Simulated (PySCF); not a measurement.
Magnetic shielding above rings: a mixed set.

Probes without a nucleus sit at each ring's centroid and 1 Å off its mean plane on both sides; NICS is minus the shielding there, NICSzz its component along the normal. Level: GIAO PBE0/pcSseg-1 (PySCF, non-relativistic, gas phase) on the GFN2-xTB geometries, one conformer each. Atom numbers follow the mapped SMILES.

Problem. Order these rings by mean NICS(1)zz, lowest (most negative) first (ppm).
A. ring C4–N5–O6–C7–C8 in `[CH3:1][O:2][CH2:3][c:4]1[n:5][o:6][cH:7][c:8]1[O:9][SiH3:10]`
B. ring Si3–C4–S5–C6–Si7–N9 in `[CH3:1][NH:2][Si@@H:3]1[CH2:4][S:5][CH2:6][Si@H:7]([SH:8])[NH:9]1`
C. ring C4–C5–C6–C7–C8 in `[Cl:1][CH:2]([Cl:3])[CH:4]1[CH2:5][CH2:6][CH2:7][CH2:8]1`
D. ring C4–N5–O6–C7–C8 in `[CH3:1][CH2:2][O:3][c:4]1[n:5][o:6][cH:7][c:8]1[O:9][SiH3:10]`
E. ring C2–Si3–C4 in `[CH2:1]=[C:2]1[SiH2:3][C@H:4]1[O:5][Si:6]([CH3:7])([CH3:8])[CH3:9]`
F. ring C6–C7–C8–C9–O10 in `[CH3:1][O:2][Si@@:3]([NH2:4])([OH:5])[c:6]1[cH:7][cH:8][cH:9][o:10]1`
G. ring Si2–O3–C4–Si5–O6 in `[F:1][Si@H:2]1[O:3][CH2:4][SiH2:5][O:6]1`

Solution. F (-28.2), A (-25.4), D (-21.6), E (-11.2), G (-3.5), C (-2.5), B (4.9).

```tsv
SMILES	ring	NICS(0)	NICS(1)	NICS(1)zz	HOMA	rms pucker (Å)	ring atoms with four or more neighbours
CO[Si@@](N)(O)c1ccco1	5-membered ring with O; formal bonds all aromatic	-12.5	-11.1	-28.2	0.47	0.00	0
COCc1nocc1O[SiH3]	5-membered ring with N and O; formal bonds all aromatic	-12.6	-10.8	-25.4	0.58	0.00	0
CCOc1nocc1O[SiH3]	5-membered ring with N and O; formal bonds all aromatic	-13.0	-9.6	-21.6	0.50	0.00	0
C=C1[SiH2][C@H]1O[Si](C)(C)C	3-membered ring with Si; formal bonds all single	-13.0	-6.8	-11.2	–	0.00	2
F[Si@H]1OC[SiH2]O1	5-membered ring with 2 O and 2 Si; formal bonds all single	-6.4	-2.6	-3.5	–	0.03	3
ClC(Cl)C1CCCC1	5-membered carbocycle; formal bonds all single	-5.1	-3.9	-2.5	–	0.18	5
CN[Si@@H]1CSC[Si@H](S)N1	6-membered ring with N, S and 2 Si; formal bonds all single	-2.1	-1.8	4.9	–	0.31	4
```

NICS(0) gives another order. The isotropic NICS(1) gives another order. HOMA uses Krygowski's 1993 parameters; it is left out where a ring has a four-coordinate atom, a triple bond, no multiple bond or a kind of bond without parameters. NICS(1) and NICS(1)zz are means over the two faces.

Run times: 7 timed runs behind this (PBE0/pcSseg-1 NMR shielding; inputs of 11 to 23 atoms) took 14 s to 2.1 min of wall time each (median 85 s), on one thread of various AMD EPYC and Arm Neoverse processors. The hosts were shared with other jobs, which can slow a run.
